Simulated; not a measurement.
closo-1,2-C2B3 (C₂H₅B₃), 10 atoms. Hardware: 2 threads of Arm Neoverse V1 on a shared host.

Correlated methods freeze 5 core orbitals.

Q: How many basis functions does each of these runs have, and roughly what does it cost? BLYP-D4/def2-TZVP, charge 0 singlet, energy, from earlier orbitals; PBE0-D4/def2-SVP, charge 0 singlet, energy, from earlier orbitals; PBE-D4/def2-TZVP, charge 0 singlet, energy and forces, from earlier orbitals; r2SCAN-D4/def2-TZVP, charge 0 singlet, energy, from earlier orbitals; PBE0-D4/def2-SVP, charge 0 singlet, energy with a search over starts; PBE0-D4/def2-TZVP, charge 0 singlet, energy, from earlier orbitals; CAM-B3LYP-D4/def2-TZVP, charge 0 singlet, energy, from earlier orbitals; CCSD(T)/def2-TZVP, charge 0 singlet, energy, from earlier orbitals; RPA@PBE/def2-TZVP, charge 0 singlet, energy, from earlier orbitals; PBE-D4/def2-SVP, charge 0 singlet, energy, from earlier orbitals; r2SCAN-D4/def2-SVP, charge 0 singlet, relaxation, 8 steps; HF/STO-3G, charge 0 singlet, energy.

A: Other jobs shared the machine, so times can vary by a factor of up to 3. A dash marks memory too small to be measured apart from the calling script's.

| run | functions | fitting or Cholesky vectors | wall time | peak host memory (GiB) |
| --- | --- | --- | --- | --- |
| HF/STO-3G, charge 0 singlet, energy | 30 | 405 | 0.15 s | – |
| PBE-D4/def2-SVP, charge 0 singlet, energy, from earlier orbitals | 95 | 1068 | 1.2 s | – |
| PBE0-D4/def2-SVP, charge 0 singlet, energy, from earlier orbitals | 95 | 1068 | 1.4 s | – |
| BLYP-D4/def2-TZVP, charge 0 singlet, energy, from earlier orbitals | 185 | 1087 | 2.6 s | – |
| PBE-D4/def2-TZVP, charge 0 singlet, energy and forces, from earlier orbitals | 185 | 1087 | 2.9 s | – |
| PBE0-D4/def2-SVP, charge 0 singlet, energy with a search over starts | 95 | 1068 | 3 s | – |
| PBE0-D4/def2-TZVP, charge 0 singlet, energy, from earlier orbitals | 185 | 1087 | 3.2 s | – |
| CAM-B3LYP-D4/def2-TZVP, charge 0 singlet, energy, from earlier orbitals | 185 | 1087 | 3.9 s | – |
| r2SCAN-D4/def2-TZVP, charge 0 singlet, energy, from earlier orbitals | 185 | 1087 | 4.4 s | – |
| RPA@PBE/def2-TZVP, charge 0 singlet, energy, from earlier orbitals | 185 | 1218 | 5.5 s | – |
| r2SCAN-D4/def2-SVP, charge 0 singlet, relaxation, 8 steps | 95 | 1068 | 25 s | – |
| CCSD(T)/def2-TZVP, charge 0 singlet, energy, from earlier orbitals | 185 | 1218 | 49 s | 2 |
